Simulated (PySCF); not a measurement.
# Polarisability and C₆ of Po⁶⁸⁺ (polonium, charge +68)

[Ne] 3s2 3p4, high-spin 3P determinant. Calculation: PySCF 2.14, in an uncontracted even-tempered set (16 s from 20 bohr⁻², ratio 2.5; 10 p from 26 bohr⁻², ratio 2.5; 4 d from 110 bohr⁻², ratio 2.7; 4 f from 160 bohr⁻², ratio 2.7); the non-relativistic Hamiltonian (point nucleus). Coupled (time-dependent) response in atomic units; α is the mean over directions.

```csv
method,mean α (bohr³),"α xx, yy, zz",C₆ (like pair),S(−4)
UHF,0.002215,"0.003023, 0.0005975, 0.003023",4.268e-05,3.560e-05
PBE0,0.002185,"0.002974, 0.0006050, 0.002974",4.130e-05,3.694e-05
```

S(−4) is the Cauchy moment in α(ω) = α(0) + S(−4) ω² + …

Spin-orbit coupling is absent.

α(iu) at UHF:

```json
{"u (hartree)": "0", "α(iu) (bohr³)": "0.002215"}
{"u (hartree)": "1.00", "α(iu) (bohr³)": "0.002180"}
{"u (hartree)": "2.00", "α(iu) (bohr³)": "0.002083"}
{"u (hartree)": "4.00", "α(iu) (bohr³)": "0.001789"}
{"u (hartree)": "6.00", "α(iu) (bohr³)": "0.001485"}
{"u (hartree)": "8.00", "α(iu) (bohr³)": "0.001240"}
{"u (hartree)": "10.0", "α(iu) (bohr³)": "0.001056"}
{"u (hartree)": "15.0", "α(iu) (bohr³)": "0.0007739"}
{"u (hartree)": "20.0", "α(iu) (bohr³)": "0.0006167"}
{"u (hartree)": "30.0", "α(iu) (bohr³)": "0.0004389"}
{"u (hartree)": "50.0", "α(iu) (bohr³)": "0.0002735"}
```

A single London oscillator, α(iu) = α/(1 + u²/ω²), gives C₆ = (3/4) ω α². Matching the computed C₆ needs ω = 4 × 4.268e-05 / (3 × 0.002215²) = 11.6 hartree.

For an ion, C₆ is the dispersion term alone; charge-induced terms of lower order in 1/R come first.

The components differ because the open shell of this determinant is not spherical; for a pure term their mean is the scalar polarisability.

A non-relativistic calculation at this Z misses sizeable relativistic shifts. Spin-orbit coupling is strong in this species (close to jj coupling), so the high-spin LS determinant is a model state, not a physical level.
